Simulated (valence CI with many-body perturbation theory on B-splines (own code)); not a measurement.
**Forbidden lines of Cf XLVIII**

Computed by valence CI with perturbative core correlation (CI+MBPT): five valence electrons over a frozen Dirac-Fock core [Kr] 4d10, radial functions for each j: 7 s, 7 p, 7 d, 7 f, 4 g, 2 h, with the one-electron correlation potential Σ1 (screened to all orders), the two-electron term Σ2, the three-electron term Σ3, Breit, model QED; selected single and double excitations, second order for the rest (own B-spline code, finite nucleus).

No measured spectrum was set against this ion. As an estimate, large intervals hold to a few tenths of a per cent, small ones and those within an open d or f shell to about a per cent. Among the levels kept, up to 520 cm⁻¹ of a level comes from second order outside the variational space, and about a tenth of that is noise between levels of different J, which matters for small intervals. Only levels of the ground parity were solved; by the run's estimate the other parity begins above the list, which can be wrong where configurations are misplaced.

Lines 51 to 100 of 120 in falling wavelength, among levels below 422060 cm⁻¹, chosen from the decays that carry over 1 % of a level's rate. Wavelengths and rates use the calculated energies. Electric multipoles are in the length gauge, E1 and E2 with the static RPA response of the core. S is in atomic units (e²a₀⁴ for E2 and M2, e²a₀⁶ for E3), for M1 in squared Bohr magnetons. Weak lines are less certain than strong ones. Lines between different terms over intervals too small for the method are left out, as are lines whose strength nearly cancels. Where a level lies close to another of its J and parity, the split of strength between their lines is uncertain.

Levels are named by their leading jj configuration (3d3/2^4 stands for four electrons in 3d with j = 3/2), which in mixed levels can hold well under half, so a name can repeat and another be missing. Letters in brackets count levels of one name in rising energy.

```tsv
λ vac (nm)	Upper	Lower	Type	A (s⁻¹)	S (a.u.)
84.79	(4f5/2^3 4f7/2^2) J=9/2 [d]	(4f5/2^4 4f7/2) J=11/2 [b]	M1	4.19e+03	9.46e-01
84.58	(4f5/2^4 4f7/2) J=7/2 [c]	(4f5/2^4 4f7/2) J=9/2 [b]	M1	1.48e+03	2.65e-01
84.47	(4f5/2^3 4f7/2^2) J=11/2 [a]	(4f5/2^4 4f7/2) J=11/2 [a]	M1	2.98e+04	7.99e+00
84.05	(4f5/2^3 4f7/2^2) J=13/2 [a]	(4f5/2^4 4f7/2) J=13/2	M1	4.21e+04	1.30e+01
80.77	(4f5/2^4 4f7/2) J=3/2 [b]	(4f5/2^4 4f7/2) J=5/2 [a]	M1	4.32e+02	3.38e-02
80.32	(4f5/2^3 4f7/2^2) J=13/2 [a]	(4f5/2^4 4f7/2) J=11/2 [a]	M1	2.38e+04	6.39e+00
78.48	(4f5/2^4 4f7/2) J=7/2 [a]	(4f5/2^5) J=5/2	M1	8.40e+04	1.20e+01
77.28	(4f5/2^3 4f7/2^2) J=11/2 [b]	(4f5/2^4 4f7/2) J=9/2 [b]	M1	6.32e+03	1.30e+00
77.08	(4f5/2^3 4f7/2^2) J=7/2 [b]	(4f5/2^4 4f7/2) J=7/2 [b]	M1	6.44e+03	8.74e-01
76.07	(4f5/2^3 4f7/2^2) J=15/2 [a]	(4f5/2^4 4f7/2) J=15/2	M1	6.63e+04	1.73e+01
75.97	(4f5/2^3 4f7/2^2) J=11/2 [a]	(4f5/2^4 4f7/2) J=9/2 [a]	M1	5.20e+04	1.01e+01
75.10	(4f5/2^3 4f7/2^2) J=5/2 [b]	(4f5/2^4 4f7/2) J=7/2 [b]	M1	1.64e+04	1.55e+00
72.99	(4f5/2^3 4f7/2^2) J=9/2 [b]	(4f5/2^4 4f7/2) J=7/2 [b]	M1	2.32e+04	3.35e+00
71.66	(4f5/2^4 4f7/2) J=5/2 [a]	(4f5/2^5) J=5/2	M1	7.32e+04	5.99e+00
71.10	(4f5/2^4 4f7/2) J=7/2 [c]	(4f5/2^4 4f7/2) J=7/2 [b]	M1	5.37e+03	5.72e-01
69.64	(4f5/2^3 4f7/2^2) J=3/2 [a]	(4f5/2^4 4f7/2) J=1/2	M1	6.94e+04	3.48e+00
69.31	(4f5/2^3 4f7/2^2) J=11/2 [c]	(4f5/2^4 4f7/2) J=9/2 [b]	M1	1.49e+04	2.20e+00
69.06	(4f5/2^3 4f7/2^2) J=9/2 [c]	(4f5/2^4 4f7/2) J=7/2 [b]	M1	2.68e+04	3.27e+00
68.15	(4f5/2^4 4f7/2) J=3/2 [a]	(4f5/2^5) J=5/2	M1	4.43e+04	2.08e+00
67.76	(4f5/2^3 4f7/2^2) J=5/2 [a]	(4f5/2^4 4f7/2) J=3/2 [a]	M1	4.67e+04	3.23e+00
67.49	(4f5/2^3 4f7/2^2) J=17/2 [a]	(4f5/2^4 4f7/2) J=15/2	M1	5.77e+04	1.18e+01
66.76	(4f5/2^3 4f7/2^2) J=1/2	(4f5/2^4 4f7/2) J=1/2	M1	1.91e+04	4.21e-01
66.07	(4f5/2^3 4f7/2^2) J=15/2 [b]	(4f5/2^4 4f7/2) J=13/2	M1	3.78e+04	6.47e+00
66.05	(4f5/2^3 4f7/2^2) J=9/2 [b]	(4f5/2^4 4f7/2) J=11/2 [a]	M1	9.40e+02	1.00e-01
64.61	(4f5/2^3 4f7/2^2) J=5/2 [a]	(4f5/2^4 4f7/2) J=5/2 [a]	M1	8.26e+04	4.95e+00
63.55	(4f5/2^3 4f7/2^2) J=7/2 [b]	(4f5/2^4 4f7/2) J=9/2 [a]	M1	4.93e+04	3.75e+00
63.14	(4f5/2^3 4f7/2^2) J=3/2 [a]	(4f5/2^4 4f7/2) J=3/2 [a]	M1	4.13e+04	1.54e+00
62.82	(4f5/2^3 4f7/2^2) J=9/2 [c]	(4f5/2^4 4f7/2) J=11/2 [a]	M1	9.22e+03	8.47e-01
62.23	(4f5/2^3 4f7/2^2) J=11/2 [b]	(4f5/2^4 4f7/2) J=13/2	M1	4.00e+03	4.29e-01
62.05	(4f5/2^3 4f7/2^2) J=9/2 [a]	(4f5/2^4 4f7/2) J=7/2 [a]	M1	1.49e+05	1.32e+01
61.91	(4f5/2^4 4f7/2) J=1/2	(4f5/2^5) J=5/2	E2	6.22e+00	1.01e-03
61.40	(4f5/2^3 4f7/2^2) J=13/2 [b]	(4f5/2^4 4f7/2) J=13/2	M1	5.83e+03	7.00e-01
60.76	(4f5/2^3 4f7/2^2) J=1/2	(4f5/2^4 4f7/2) J=3/2 [a]	M1	1.05e+05	1.75e+00
60.74	(4f5/2^3 4f7/2^2) J=9/2 [b]	(4f5/2^4 4f7/2) J=9/2 [a]	M1	1.23e+04	1.02e+00
60.39	(4f5/2^3 4f7/2^2) J=3/2 [a]	(4f5/2^4 4f7/2) J=5/2 [a]	M1	9.56e+03	3.12e-01
60.16	(4f5/2^3 4f7/2^2) J=11/2 [b]	(4f5/2^4 4f7/2) J=11/2 [a]	M1	1.30e+04	1.26e+00
59.99	(4f5/2^3 4f7/2^2) J=13/2 [c]	(4f5/2^4 4f7/2) J=13/2	M1	3.09e+03	3.46e-01
59.93	(4f5/2^3 4f7/2^2) J=9/2 [d]	(4f5/2^4 4f7/2) J=7/2 [b]	M1	4.22e+03	3.37e-01
59.91	(4f5/2^3 4f7/2^2) J=5/2 [a]	(4f5/2^4 4f7/2) J=7/2 [a]	M1	5.93e+04	2.83e+00
59.77	(4f5/2^3 4f7/2^2) J=5/2 [c]	(4f5/2^4 4f7/2) J=7/2 [b]	M1	1.10e+04	5.21e-01
59.43	(4f5/2^4 4f7/2) J=7/2 [c]	(4f5/2^4 4f7/2) J=9/2 [a]	M1	2.23e+03	1.39e-01
59.39	(4f5/2^3 4f7/2^2) J=13/2 [b]	(4f5/2^4 4f7/2) J=11/2 [a]	M1	8.16e+03	8.87e-01
58.21	(4f5/2^3 4f7/2^2) J=7/2 [a]	(4f5/2^4 4f7/2) J=5/2 [a]	M1	8.68e+04	5.08e+00
58.06	(4f5/2^3 4f7/2^2) J=13/2 [c]	(4f5/2^4 4f7/2) J=11/2 [a]	M1	1.73e+04	1.75e+00
58.00	(4f5/2^3 4f7/2^2) J=9/2 [c]	(4f5/2^4 4f7/2) J=9/2 [a]	M1	4.36e+03	3.15e-01
55.73	(4f5/2^3 4f7/2^2) J=11/2 [b]	(4f5/2^4 4f7/2) J=9/2 [a]	M1	3.97e+03	3.05e-01
55.22	(4f5/2^3 4f7/2^2) J=11/2 [c]	(4f5/2^4 4f7/2) J=11/2 [a]	M1	7.22e+03	5.41e-01
55.17	(4f5/2^3 4f7/2^2) J=9/2 [d]	(4f5/2^4 4f7/2) J=11/2 [a]	M1	3.45e+04	2.15e+00
54.63	(4f5/2^3 4f7/2^2) J=17/2 [b]	(4f5/2^4 4f7/2) J=15/2	M1	4.31e+01	4.69e-03
54.37	(4f5/2^3 4f7/2^2) J=7/2 [a]	(4f5/2^4 4f7/2) J=7/2 [a]	M1	2.74e+04	1.31e+00
```

Time and hardware: the calculation behind this took 9.6 min of wall time on one thread of Arm Neoverse V1. The host was shared with other jobs.
